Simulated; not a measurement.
C2H7AlSi can be A, `C[SiH]1[CH2][AlH]1`, or B, `[CH2]1[AlH][CH2][SiH2]1`.

Computed with an electronic-structure code on PBE0-D4/def2-TZVP structures; ΔE is electronic, products minus reactants. CCSD(T)/CBS is the MP2 limit (def2-TZVPP, def2-QZVPP) plus CCSD(T) − MP2 in def2-TZVPP, frozen cores. Functionals use def2-TZVPP. B3LYP here is the variant with VWN-RPA as its local correlation; programs differ in this.

A:

Z-matrix (Å, degrees):
```
C
Si 1 1.875
H 1 1.094 2 110.3
H 1 1.092 2 110.9 3 -120.2
H 1 1.092 2 110.6 3 119.8
C 2 1.911 1 119.9 3 71.0
Al 2 2.329 1 135.3 3 138.3
H 2 1.493 1 110.3 3 -58.0
H 6 1.102 2 109.9 1 26.9
H 6 1.089 2 121.9 1 -102.2
H 7 1.584 2 167.9 1 86.5
```

B:

```xyz
11

C     1.179    0.218   -0.738
Al    0.693   -1.203    0.534
C    -0.978   -0.264    0.977
Si   -0.617    0.779   -0.557
H     1.562    0.012   -1.737
H     1.860    0.936   -0.263
H     1.341   -2.590    0.960
H    -0.847    0.331    1.891
H    -1.942   -0.769    1.050
H    -1.429    0.302   -1.713
H    -0.823    2.248   -0.403
```

(1) Which isomer does CCSD(T)/CBS put lower? Give the gap. (Estimate.)

(2) Give E(B) − E(A) in kcal/mol with B3LYP, B3LYP-D4, LDA (SPW92), BLYP-D4, CCSD(T)/def2-SVP, CCSD(T)/def2-TZVPP, CCSD/def2-TZVPP. (Best estimate.)

(3) Does the order hold for the free energy at 298.15 K (harmonic terms from PBE0-D4)? (An estimate is asked.)

Largest T1 diagnostic: 0.012.

## Answers

(1) Computed: B, by 26.1 kcal/mol.

(2) Computed: B3LYP -24.3, B3LYP-D4 -25.2, LDA (SPW92) -23.4, BLYP-D4 -23.8, CCSD(T)/def2-SVP -24.7, CCSD(T)/def2-TZVPP -25.7, CCSD/def2-TZVPP -26.1. None reverses the order clearly.

(3) The calculation gave: Yes: G(B) − G(A) = -26.7 kcal/mol.

Leaving LDA and LC-ωPBE aside and taking each functional with its dispersion term where it has one, the values, not all of them listed here, spread over 4.9 kcal/mol, from ωB97M-V to PBE-D4. LDA lies −1.6 kcal/mol from PBE without D4. The D4 term adds −0.9 kcal/mol with B3LYP and −0.4 kcal/mol with PBE0; it sums over pairs of atoms, weighted by their polarisabilities, and B3LYP, whose exchange is more repulsive, gets the larger term.

Wall times of runs on species here (11 atoms): BLYP-D4/def2-TZVPP single point (2 runs), 2.2 to 2.4 s each; LC-wPBE/def2-TZVPP single point (2 runs), 2.7 to 3.1 s each; PBE0-D4/def2-TZVPP single point (2 runs), 2.9 to 3.2 s each; wB97M-V/def2-TZVPP single point (2 runs), 12 s each; PBE0-D4/def2-TZVP relaxation (2 runs), 17 to 51 s each; CCSD(T)/def2-TZVPP single point (2 runs), 4.6 to 5.1 min each. They ran on 2 to 4 threads of AMD EPYC 9B14 (where recorded). Some hosts were shared with other jobs. The program was a development build.
